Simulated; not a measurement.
Values are calculated unless marked as measured or tabulated.
Question: Rg, 111 electrons, occupied as [Rn] 5f14 6d10 7s1 (a chosen configuration; the ground configuration is not known). Code: a radial shooting solver on a logarithmic mesh with Libxc functionals. Model: Dirac Kohn-Sham, HCTH/407, spin-unpolarised, spherical densities, point nucleus. Some entries of the table are withheld. Estimate them.

| orbital | occ. | eigenvalue (hartree) | <1/r> (bohr^-1) | r(max) (bohr) |
|---|---|---|---|---|
| 1s1/2 | 2 | -6913.003 | 187.4 | 0.005329 |
| 2s1/2 | 2 | -1399.202 | 49.92 | 0.03500 |
| 2p1/2 | 2 | -1354.631 | 49.50 | 0.02306 |
| 2p3/2 | 4 | -974.1947 | 28.44 | 0.03495 |
| 3s1/2 | 2 | -373.5104 | 17.40 | 0.1009 |
| 3p1/2 | 2 | -353.8399 | 17.19 | 0.09211 |
| 3p3/2 | 4 | -261.9655 | 11.58 | 0.1152 |
| 3d3/2 | 4 | (1) | 11.48 | (2) |
| 3d5/2 | 6 | (3) | 10.64 | (4) |
| 4s1/2 | 2 | -105.9005 | 7.366 | 0.2236 |
| 4p1/2 | 2 | -96.70140 | 7.215 | 0.2185 |
| 4p3/2 | 4 | -70.60266 | 5.304 | 0.2608 |
| 4d3/2 | 4 | -57.22458 | 5.139 | 0.2468 |
| 4d5/2 | 6 | -52.99100 | 4.840 | 0.2576 |
| 4f5/2 | 6 | -35.39859 | 4.627 | 0.2107 |
| 4f7/2 | 8 | -34.15653 | 4.515 | 0.2153 |
| 5s1/2 | 2 | -27.03913 | 3.385 | 0.4461 |
| 5p1/2 | 2 | -23.03272 | 3.257 | 0.4516 |
| 5p3/2 | 4 | -15.61080 | 2.516 | 0.5317 |
| 5d3/2 | 4 | -10.04163 | 2.313 | 0.5503 |
| 5d5/2 | 6 | -8.99107 | 2.189 | 0.5729 |
| 6s1/2 | 2 | -4.67388 | 1.488 | 0.8890 |
| 6p1/2 | 2 | (5) | 1.363 | 0.9383 |
| 5f5/2 | 6 | -2.45424 | 1.807 | 0.6199 |
| 5f7/2 | 8 | -2.23832 | 1.759 | 0.6326 |
| 6p3/2 | 4 | (6) | 1.040 | 1.137 |
| 7s1/2 | 1 | -0.31585 | 0.5045 | 2.134 |
| 6d3/2 | 4 | -0.30839 | (7) | 1.391 |
| 6d5/2 | 6 | -0.20609 | (8) | 1.485 |
| 7p1/2 | 0 | (9) | 0.3572 | 2.675 |

Answer: 
(1) 3d3/2 eigenvalue (hartree): -234.3759
(2) 3d3/2 r(max) (bohr): 0.08708
(3) 3d5/2 eigenvalue (hartree): -218.5765
(4) 3d5/2 r(max) (bohr): 0.09273
(5) 6p1/2 eigenvalue (hartree): -3.27613
(6) 6p3/2 eigenvalue (hartree): -1.78508
(7) 6d3/2 <1/r> (bohr^-1): 0.7493
(8) 6d5/2 <1/r> (bohr^-1): 0.6798
(9) 7p1/2 eigenvalue (hartree): -0.08958

Timing: the run behind this needed 0.38 s of wall time on one thread (processor not recorded).
